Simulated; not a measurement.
Problem. At2+, 83 electrons, occupied as [Hg] 6p3. Method: scalar-relativistic Kohn-Sham, PBEsol, spin-polarised, spherical densities, finite nucleus; open shells are filled with parallel spins first (spin-orbit coupling, left out, can overturn this in heavy ions); Fermi nuclear charge, rms radius 5.5391 fm; computed with a radial shooting solver on a logarithmic mesh with Libxc functionals. Some entries of the table are withheld. Estimate them.

orbital  occ.  eigenvalue (hartree)  r(max) (bohr)  <r> (bohr)
1s up       1             -3522.211       0.009306     0.01529
1s down     1             -3522.209       0.009306     0.01529
2s up       1             -639.1994        0.05435     0.06433
2s down     1             -639.1983        0.05435     0.06433
2p up       3             -544.0649        0.04556     0.05883
2p down     3             -544.0631        0.04556     0.05883
3s up       1             -156.4884         0.1533      0.1660
3s down     1             -156.4869         0.1533      0.1660
3p up       3             -129.4838         0.1542      0.1685
3p down     3             -129.4821         0.1542      0.1685
3d up       5             -103.1209         0.1257      0.1528
3d down     5             -103.1193         0.1257      0.1528
4s up       1             -37.37807         0.3435      0.3634
4s down     1             -37.37561         0.3435      0.3634
4p up       3             -28.52913         0.3637      0.3885
4p down     3             -28.52649         0.3637      0.3885
4d up       5             -18.65669         0.3685      0.4065
4d down     5             -18.65373         0.3685      0.4065
4f up       7              -7.85349         0.3274      0.4178
4f down     7              -7.85021         0.3273      0.4177
5s up       1              -7.55097         0.7358      0.7885
5s down     1              -7.54412         0.7359      0.7885
5p up       3              -4.99447         0.8193      0.8950
5p down     3              -4.98739         0.8195      0.8941
5d up       5              -2.15836         0.9651       1.122
5d down     5              -2.14184         0.9640       1.113
6s up       1                   (1)          1.701       1.891
6s down     1                   (2)          1.677       1.870
6p up       3              -0.88414          2.076         (3)
6p down     0              -0.79426          2.055         (4)

Solution. 
(1) 6s up eigenvalue (hartree): -1.40050
(2) 6s down eigenvalue (hartree): -1.32372
(3) 6p up <r> (bohr): 2.339
(4) 6p down <r> (bohr): 2.351

The run behind this took 0.26 s on one thread (processor not recorded).
